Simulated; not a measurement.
Trial structure: Al(Me)(OSiH3) (intended: SMILES [CH3][Al][O][SiH3]), every atom displaced at random, sigma 0.10 A.

```xyz
10

Al    -0.0616     0.1118     1.1047
C     -1.4628     1.2564     1.8792
H     -2.0658     0.7894     2.4742
H     -2.2380     1.2039     0.9344
H     -1.1380     2.1871     1.9378
O      0.9258    -0.5910    -0.2861
Si     1.4186    -1.0611    -1.7449
H      0.2867    -1.8895    -2.4766
H      2.4596    -2.0824    -1.3845
H      1.8755     0.0754    -2.4381
```
Charge 0, spin multiplicity 2.

Does this structure survive relaxation with PBE0/def2-TZVP, unrestricted, and what comes out?

After 31 energy evaluations the energy has fallen by 2.04 eV and the intended bonds are there. The end point (Cs): minimum.

Final geometry:
```xyz
10

Al    -0.0011    -0.2552     1.3284
C     -1.4128     1.0817     1.6307
H     -1.7033     1.1636     2.6788
H     -2.2938     0.8125     1.0392
H     -1.0612     2.0587     1.2837
O      0.5225    -0.4660    -0.2717
Si     1.3028    -0.9784    -1.6021
H      0.3316    -1.5452    -2.5761
H      2.3012    -2.0303    -1.2652
H      2.0141     0.1586    -2.2457
```

At the end point <S²> = 0.75. Bonds are judged by distance (1.2 times the sum of covalent radii, 1.32 for bridging hydrogen, 1.5 where pieces are held stiffly; atoms across a flat four-ring of two O, N, S or halogen bridges, and doubly bridged s-block atoms, are not joined).
